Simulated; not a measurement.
Values are calculated unless marked as measured or tabulated.
All-electron atom: Rf3+ in [Rn] 5f13 7p2 (not the ground configuration). Code: a radial shooting solver on a logarithmic mesh with Libxc functionals. Model: scalar-relativistic Kohn-Sham, PBE, spin-polarised, spherical densities, point nucleus; open shells are filled with parallel spins first (spin-orbit coupling, left out, can overturn this in heavy ions).

Unscreened Slater integrals over Kohn-Sham orbitals (cm^-1). They are taken over the spin-up orbitals.

| integral | value |
|---|---|
| F0(7p,7p) | 60814 |
| F2(7p,7p) | 34241 |
| F0(7p,5f) | 77924 |
| F2(7p,5f) | 14129 |
| G2(7p,5f) | 3674.5 |
| G4(7p,5f) | 3334.2 |
| F0(7p,6p) | 74818 |
| F2(7p,6p) | 21230 |
| G0(7p,6p) | 3797.8 |
| G2(7p,6p) | 5409.8 |
| F0(7p,6s) | 76615 |
| G1(7p,6s) | 7101.7 |
| F0(5f,5f) | 218950 |
| F2(5f,5f) | 110140 |
| F4(5f,5f) | 72590 |
| F6(5f,5f) | 53578 |
| F0(5f,6p) | 163510 |
| F2(5f,6p) | 68979 |
| G2(5f,6p) | 39228 |
| G4(5f,6p) | 30010 |
| F0(5f,6s) | 191050 |
| G3(5f,6s) | 55489 |
| F0(6p,6p) | 141570 |
| F2(6p,6p) | 77871 |
| F0(6p,6s) | 155120 |
| G1(6p,6s) | 93660 |
| F0(6s,6s) | 175940 |

Derived for the open shells (J is the average intra-shell exchange parameter used in DFT+U). 5f: F4/F2 = 0.659, F6/F2 = 0.486, J = (286 F2 + 195 F4 + 250 F6)/6435 = 9176 cm^-1. 7p: J = F2/5 = 6848 cm^-1.

The run behind this took 0.38 s (wall time) on one thread (processor not recorded).
